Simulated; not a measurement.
Reactions of C$_{3}$H$_{8}$BF (`CBC(C)F`).

Gas-phase electronic energies from the program, PBE0-D4/def2-TZVP geometries. CCSD(T)/CBS adds triple-zeta CCSD(T) − MP2 to the extrapolated MP2 energy (def2 sets, frozen cores). This one scheme is used for every species. Functionals use def2-TZVPP. B3LYP here is the variant with VWN-RPA as its local correlation; programs differ in this. For Br, Se outer-core shells are correlated without core-valence functions, which leaves a few kJ/mol of doubt a bond. Scalar relativity is left out up to krypton. Each species was taken in one conformer, which may not be the lowest. Close contacts that the SMILES don't draw, and that count in the energies: Se···B 2.35 Å in `CBC[SeH]`; Cl···B 2.28 Å in `B[SiH2][SiH2]Cl`.

```tsv
reaction	PBE-D4 (kcal/mol)	ωB97X-V (kcal/mol)	CCSD/CBS(def2) (kcal/mol)	B3LYP-D4 (kcal/mol)	CCSD(T)/CBS(def2) (kcal/mol)
`CBC(C)F` + `Cl[SiH2]Br` → `BC(C)F` + `C[SiH](Cl)Br`	1.0	0.2	0.0	0.4	-0.1
`CBC(C)F` + `BN` → `BNC(C)F` + `BC`	9.3	7.8	8.2	8.6	8.2
`CBC(C)F` + `C[SeH]` → `CBC[SeH]` + `CCF`	-9.0	-5.6	-6.9	-6.4	-8.0
`CBC(C)F` + `CC(O)S` → `COC(C)S` + `BC(C)F`	20.2	19.2	20.4	18.9	20.2
`CBC(C)F` + `N=CS` → `C/N=C/S` + `CBCF`	7.4	8.2	8.4	7.3	8.5
`CBC(C)F` + `[SiH3]N[SiH3]` → `CBN([SiH3])[SiH3]` + `CCF`	-28.0	-27.2	-28.0	-28.4	-28.6
`CBC(C)F` + `OC1C=C1` → `CC1(O)C=C1` + `CBCF`	-1.3	-0.9	-1.0	-1.0	-1.2
`CBC(C)F` + H–F → `CBF` + `CCF`	-35.2	-36.9	-35.9	-37.3	-35.3
`CBC(C)F` + `[AlH3]` → `CB[CH](F)[AlH2]` + CH₄	-16.2	-8.5	-8.5	-9.9	-10.9
`CBC(C)F` + `B[SiH2][SiH2]Cl` → `CB[SiH2][SiH2]Cl` + `BC(C)F`	1.3	-1.6	-2.8	-2.4	-1.4
```

Largest T1 diagnostic: 0.014, for `N=CS`.

Wall times of runs on species here (2 to 15 atoms): PBE-D4/def2-TZVPP single point (26 runs), 0.2 to 7 s each on 2 to 4 threads, plus one NVIDIA H100 GPU for one of the runs; PBE0-D4/def2-TZVP vibrational analysis (22 runs), 1.2 s to 3.5 min each on 2 to 4 threads, plus one NVIDIA H100 GPU for one of the runs. They ran on various AMD EPYC, Arm Neoverse and Intel Xeon processors (where recorded). Some hosts and some GPUs were shared with other jobs. The program was a development build.
